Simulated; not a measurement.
Results of a calculation; reference values are marked as such.
Rb IV, configuration [Ar] 3d10 4s2 4p4 (the NIST ground configuration). Level of theory: scalar-relativistic Kohn-Sham, PBE, spin-polarised, spherical densities, finite nucleus; open shells are filled with parallel spins first (spin-orbit coupling, left out, can overturn this in heavy ions); Fermi nuclear charge, rms radius 4.2036 fm (a radial shooting solver on a logarithmic mesh with Libxc functionals).

Local quantities along the radius. ELF = 1/(1 + alpha^2) is the electron localisation function; alpha = (tau - tau_W)/tau_unif compares the Pauli kinetic energy density with that of the uniform gas (summed over spins); -r V(r) is the screened charge that the Kohn-Sham potential of spin up presents (atomic units); 4 pi r^2 rho is in e/bohr. tau is taken from the large components.

r (bohr)	ELF	alpha	-r V(r)	4 pi r^2 rho
0.002696	1.000	0.02090	36.61	3.176
0.003538	1.000	0.02228	36.47	5.037
0.004644	0.999	0.02458	36.29	7.835
0.006096	0.999	0.02827	36.05	11.88
0.008066	0.999	0.03447	35.74	17.61
0.01059	0.998	0.04468	35.34	24.69
0.0139	0.996	0.06296	34.82	32.70
0.01824	0.990	0.09855	34.17	40.26
0.02413	0.969	0.1784	33.33	45.34
0.03168	0.884	0.3626	32.31	45.75
0.04158	0.618	0.7859	31.08	42.07
0.05458	0.336	1.406	29.58	38.42
0.07221	0.344	1.381	27.79	40.74
0.09478	0.602	0.8137	25.82	49.49
0.1244	0.775	0.5383	23.56	55.58
0.1633	0.713	0.6350	21.06	49.22
0.2161	0.353	1.353	18.26	35.55
0.2836	0.305	1.509	15.47	32.10
0.3723	0.649	0.7360	12.78	38.30
0.4886	0.779	0.5323	10.23	36.30
0.6465	0.635	0.7587	8.057	21.85
0.8486	0.252	1.721	6.448	10.03
1.114	0.334	1.412	5.383	6.402
1.462	0.780	0.5314	4.677	5.124
1.935	0.799	0.5013	4.073	2.623
2.539	0.485	1.030	3.642	0.7148
3.333	0.070	3.639	3.478	0.09204
4.375	0.002	23.91	3.226	0.004532

On this mesh the ELF has minima near r = 0.063, 0.25, 0.97 bohr, which separate the shells, and maxima near 0.14 (0.78), 0.49 (0.78), 1.7 (0.83).

Self-consistent cycle (total energy in hartree, residual of the potential): 1: -2970.610435, 1e+01; 2: -2976.328501, 5e+00; 3: -2978.535973, 5e-01; 4: -2978.552856, 4e-01; 5: -2978.565781, 1e-01; 6: -2978.567493, 6e-03; 7: -2978.567488, 8e-04; 8: -2978.567485, 6e-05; 9: -2978.567485, 4e-05; 10: -2978.567485, 2e-05; 11: -2978.567485, 7e-06; 12: -2978.567485, 3e-07; 13: -2978.567485, 2e-08; 14: -2978.567485, 3e-09.

The calculation behind this took 0.17 s of wall time on one thread (processor not recorded).
